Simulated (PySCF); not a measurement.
**Field gradients at the hydrogen positions**

Species: C₄H₁₄FNSi₂.
Structure used (GFN2-xTB), in Å, numbered top down from 1:
```xyz
22
C4H14FNSi2 angstrom
C     -1.712    0.194   -1.502
N     -1.237   -0.653   -0.435
C     -2.326   -1.238    0.305
Si     0.231   -0.302    0.418
Si     0.169    1.439    1.958
C      1.544    0.010   -0.940
C      2.934   -0.207   -0.385
F      3.146    0.595    0.718
H     -2.326   -0.393   -2.191
H     -2.325    1.024   -1.126
H     -0.870    0.604   -2.051
H     -2.939   -0.479    0.806
H     -2.971   -1.805   -0.371
H     -1.929   -1.912    1.059
H      0.549   -1.623    0.999
H      0.307    2.764    1.335
H     -1.131    1.477    2.651
H      1.187    1.344    3.002
H      1.481    1.031   -1.319
H      1.416   -0.662   -1.787
H      3.722    0.049   -1.103
H      3.069   -1.238   -0.043
```

Level: PBE0/pcSseg-1 (PySCF, non-relativistic); Q(2H) = 0.00286 b; rigid geometry, the same for H and D, with no vibrational averaging.

Problem. Rank these positions by the coupling χzz of a deuteron there, largest first.
A. H9 (methyl hydrogen)
B. H14 (methyl hydrogen)
C. H10 (methyl hydrogen)
D. H15 (Si–H hydrogen)
E. H17 (Si–H hydrogen)
F. H18 (Si–H hydrogen)

Solution. B (210 kHz), A (201 kHz), C (196 kHz), F (112 kHz), E (107 kHz), D (103 kHz).

Problem. Tabulate Vzz, the asymmetry η and χzz = 234.96 MHz × Q × Vzz for every hydrogen position.

Solution. 
```csv
atom,bonded to,bond length (Å),Vzz (au),η,χzz (kHz)
H9,C1,1.094,0.2997,0.05,201
H10,C1,1.098,0.2917,0.05,196
H11,C1,1.086,0.3133,0.06,211
H12,C3,1.097,0.2920,0.05,196
H13,C3,1.093,0.3018,0.06,203
H14,C3,1.086,0.3122,0.07,210
H15,Si4,1.478,0.1527,0.06,103
H16,Si5,1.470,0.1613,0.01,108
H17,Si5,1.473,0.1592,0.00,107
H18,Si5,1.462,0.1668,0.02,112
H19,C6,1.091,0.3114,0.03,209
H20,C6,1.089,0.3157,0.05,212
H21,C7,1.096,0.2875,0.07,193
H22,C7,1.094,0.2886,0.07,194
```

Problem. Average by the element that carries the hydrogen.

Solution. on C: 203 kHz over 10 positions, mean bond length 1.092 Å; on Si: 108 kHz over 4 positions, mean bond length 1.471 Å.

Problem. How does χzz go with the bond length over the 10 C–H bonds?

Solution. A straight-line fit has a slope of -15.6 kHz for each 0.01 Å, with a correlation coefficient of -0.89, over lengths from 1.086 to 1.098 Å. The longer bonds have the smaller couplings here.

Isolated species at its GFN2-xTB geometry (one conformer only). GFN2-xTB bond lengths can be off by several hundredths of an ångström, more for odd bonds, and the gradients follow them. These gradients aren't converged with respect to the basis.

The PBE0/pcSseg-1 NMR shielding run behind this (22 atoms in its input) needed 44 s of wall time on one thread of Arm Neoverse V1, with a peak memory of 1 GiB. The host was shared with other jobs.
